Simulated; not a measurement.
Gas-phase electronic energies from the program, PBE0-D4/def2-TZVP geometries. CBS: MP2 limit from def2 TZ/QZ plus the TZ coupled-cluster correction, frozen cores. Functionals use def2-TZVPP. HSE06 is defined as in plane-wave codes. For Ga outer-core shells are correlated without core-valence functions, which leaves a few kJ/mol of doubt a bond. Scalar relativity is left out up to krypton.

Reaction (cleavage of the Ga–Al bond): `[CH3][Al]([Cl])[GaH2]` + CH₃NH₂ → `C[NH][GaH2]` + `[CH3][AlH][Cl]`

| level | ΔE (kcal/mol) | difference from CCSD(T)/CBS |
| --- | --- | --- |
| revPBE-D4 | -5.6 | 2.5 |
| r2SCANh-D4 | -7.4 | 0.7 |
| BHLYP-D4 | -6.9 | 1.2 |
| revPBE | -4.0 | 4.1 |
| BLYP | -7.0 | 1.1 |
| PBE0 | -4.7 | 3.4 |
| HSE06 | -4.7 | 3.4 |
| BHLYP | -7.2 | 0.9 |
| CCSD(T)/def2-SVP | -11.9 | -3.8 |
| HF/CBS(def2) | -7.2 | 0.9 |
| CCSD(T)/CBS | -8.1 | 0 |

Largest T1 diagnostic among the species: 0.015.

Leaving LDA and LC-ωPBE aside and taking each functional with its dispersion term where it has one, the values, not all of them listed here, spread over 4.6 kcal/mol, from B97M-V to HSE06-D4. LDA lies −3.1 kcal/mol from PBE without D4. From r2SCAN to r2SCAN0 (25 % exact exchange), in def2-TZVPP and without D4, ΔE moves by +0.8 kcal/mol. At CCSD(T), def2-SVP lies −3.8 kcal/mol from the extrapolated value and def2-TZVPP −0.2 kcal/mol.

CCSD(T)/CBS has its own doubt, a few kJ/mol and more with outer-core shells, so smaller differences from it don't rank the levels.

Wall times of runs on species here (7 to 9 atoms): revPBE-D4/def2-TZVPP single point (4 runs), 0.85 to 2.9 s each on 2 to 4 threads; PBE0-D4/def2-TZVP vibrational analysis (4 runs), 25 to 68 s each on 2 to 4 threads, plus one NVIDIA H100 GPU for one of the runs. They ran on AMD EPYC 7R13 or Arm Neoverse V1 (where recorded). Some hosts and some GPUs were shared with other jobs. The program was a development build.
